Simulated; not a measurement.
Calculated with an electronic-structure code (gas phase, PBE0-D4/def2-TZVP geometries, no zero-point term in ΔE). CCSD(T)/CBS adds triple-zeta CCSD(T) − MP2 to the extrapolated MP2 energy (def2 sets, frozen cores). This one scheme is used for every species, atoms too. Functionals use def2-TZVPP. B3LYP here is the variant with VWN-RPA as its local correlation; programs differ in this. HSE06 is defined as in plane-wave codes. Open shells (•) are unrestricted, without spin–orbit coupling. Spin–orbit coupling would lower the free atoms: a little for C, F, Si; clearly for Ga. Bonds to Ga are less sure, by a few kJ/mol each and by 10 to 20 or more in all where they break to atoms, as the def2 sets lack core-valence functions. Scalar relativity is left out up to krypton.

Consider the atomization: `[CH3][Ga]([F])[SiH3]` → C• + F• + Ga• + 6 H• + Si•.

`[CH3][Ga]([F])[SiH3]`:

Cartesian coordinates in Å:
```
C 0.009 0.130 2.006
Ga 0.210 0.602 0.116
F 0.796 2.257 -0.123
Si -0.164 -0.576 -1.952
H 0.621 0.790 2.623
H 0.288 -0.908 2.191
H -1.036 0.253 2.303
H -0.130 0.337 -3.123
H 0.888 -1.617 -2.123
H -1.482 -1.269 -1.917
```

| level | ΔE (kcal/mol) | difference from CCSD(T)/CBS |
| --- | --- | --- |
| LDA (SPW92) | 862.1 | 89.9 |
| PBE-D4 | 770.4 | -1.8 |
| revPBE-D4 | 754.5 | -17.7 |
| B3LYP-D4 | 765.1 | -7.1 |
| r2SCAN0-D4 | 762.1 | -10.1 |
| HSE06-D4 | 763.1 | -9.1 |
| ωB97X-V | 773.4 | 1.2 |
| BLYP | 750.8 | -21.4 |
| PBE0 | 759.2 | -13.0 |
| B3LYP | 758.2 | -14.0 |
| r2SCAN0 | 760.8 | -11.4 |
| HF/def2-SVP | 581.2 | -191.0 |
| HF/def2-TZVPP | 579.8 | -192.4 |
| SCS-MP2/def2-TZVPP | 760.2 | -12.0 |
| CCSD(T)/def2-TZVPP | 756.0 | -16.2 |
| MP2/CBS(def2) | 777.1 | 4.9 |
| CCSD(T)/CBS | 772.2 | 0 |

Largest T1 diagnostic among the species: 0.014.

At CCSD(T), def2-SVP lies −42.9 kcal/mol from the extrapolated value and def2-TZVPP −16.2 kcal/mol: correlation converges slowly with the basis, and small sets miss more of it in the bonded molecule than in its fragments. Leaving LDA and LC-ωPBE aside and taking each functional with its dispersion term where it has one, the values, not all of them listed here, spread over 22.3 kcal/mol, from BHLYP-D4 to ωB97X-V. LDA lies +95.9 kcal/mol from PBE without D4, its usual overbinding. From r2SCAN to r2SCAN0 (25 % exact exchange), in def2-TZVPP and without D4, ΔE moves by −9.5 kcal/mol: exact exchange takes away binding that semilocal exchange gives to molecules.

For atomizations the MP2-based limit and the directly extrapolated one differ by several kJ/mol either way, and by 10 to 25 for some Ge, Se and Sn compounds, so smaller differences from it don't rank the levels.

Wall times of runs on species here (10 atoms): revPBE-D4/def2-TZVPP single point, 2.1 s; PBE0-D4/def2-TZVPP single point, 3.2 s; HSE06-D4/def2-TZVPP single point, 3.5 s; CCSD(T)/def2-SVP single point, 6 s; PBE0-D4/def2-TZVP relaxation, 19 s; CCSD(T)/def2-TZVPP single point, 2.5 min. They ran on 4 threads (processor not recorded). The program was a development build.
